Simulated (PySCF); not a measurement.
Family: butyltin and kin on the adamantane-like cage (RSn)4O6. All species are isolated molecules in the gas phase. Each species was relaxed from one start; no search for lower structures was made at this level. In the def2 sets, heavy atoms carry core potentials.

The LUMO from two functionals at the same geometries (PBE0-D3(BJ)/def2-SVP), both in PySCF: PBE-D3(BJ)/def2-SVP and ωB97X-D3(BJ)/def2-SVP. 

```csv
species,PBE-D3(BJ)/def2-SVP (eV),ωB97X-D3(BJ)/def2-SVP (eV)
R = H ((HSn)4O6),-2.62,0.31
R = CH3,-2.11,0.72
R = CH2=CH,-2.26,0.59
```

Over these rows, drawn at random from the members with no instability flagged (it was tested for open shells, ions and some series alone), PBE minus ωB97X-D3(BJ): mean -2.87 eV, from -2.93 eV to -2.83 eV.
